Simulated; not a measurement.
Reactions of AlH₆NSi, SMILES `[AlH2][NH][SiH3]`.

Program: an electronic-structure code. Geometries: PBE0-D4/def2-TZVP. ΔE: electronic, gas phase. CCSD(T)/CBS adds triple-zeta CCSD(T) − MP2 to the extrapolated MP2 energy (def2 sets, frozen cores). This one scheme is used for every species. Functionals use def2-TZVPP. def2 core potentials past Kr. For Ge, Se, Sn outer-core shells are correlated without core-valence functions, which leaves a few kJ/mol of doubt a bond. Scalar relativity is left out up to krypton. One conformer a species, not always the lowest.

```tsv
reaction	r2SCAN-D4 (eV)	ωB97X-V (eV)	PBE-D4 (eV)	CCSD(T)/CBS(def2) (eV)
`[AlH2][NH][SiH3]` + `C=C=C=N` → `C=C=C=[N][AlH2]` + `N[SiH3]`	-0.11	-0.06	-0.10	-0.04
`[AlH2][NH][SiH3]` + `NC(N)=O` → `NC(=O)N[SiH3]` + `[NH2][AlH2]`	-0.01	-0.01	-0.01	-0.02
`[AlH2][NH][SiH3]` + `N[SiH2][SeH]` → `N[SiH2][Se][SiH3]` + `[NH2][AlH2]`	-0.18	-0.14	-0.24	-0.16
`[AlH2][NH][SiH3]` + `CC[O][SnH2][CH3]` → `[CH3][SnH2][O][AlH2]` + `CCN[SiH3]`	-0.58	-0.60	-0.55	-0.60
`[AlH2][NH][SiH3]` + `[OH][Sn][Cl]` → `[SiH3][O][Sn][Cl]` + `[NH2][AlH2]`	-0.60	-0.63	-0.55	-0.62
`[AlH2][NH][SiH3]` + `C[CH](C)[SnH3]` → `C[CH]([SiH3])[SnH3]` + `C[NH][AlH2]`	0.94	0.93	0.84	0.96
`[AlH2][NH][SiH3]` + `CO[Si](F)(Cl)SC` → `[F][AlH][NH][SiH3]` + `CO[SiH](Cl)SC`	-0.40	-0.39	-0.41	-0.44
`[AlH2][NH][SiH3]` + `BBO` → `BB[O][AlH2]` + `N[SiH3]`	-0.31	-0.31	-0.26	-0.29
`[AlH2][NH][SiH3]` + `B[CH2][GeH2][SeH]` → `[SiH3][NH][AlH][SeH]` + `B[CH2][GeH3]`	-0.71	-0.66	-0.66	-0.70
`[AlH2][NH][SiH3]` + `CNCO` → `C[NH][AlH2]` + `OCN[SiH3]`	0.18	0.18	0.14	0.20
```

Largest T1 diagnostic: 0.017, for `[OH][Sn][Cl]`.

Wall-clock times of runs on species here (4 to 15 atoms): PBE-D4/def2-TZVPP single point (27 runs), 0.65 to 16 s each on 2 to 4 threads, plus one NVIDIA H100 GPU for 4 of the runs; PBE0-D4/def2-TZVP vibrational analysis (19 runs), 15 s to 5 min each on 2 to 4 threads. They ran on various AMD EPYC, Arm Neoverse and Intel Xeon processors (where recorded). Some hosts and some GPUs were shared with other jobs. The program was a development build.
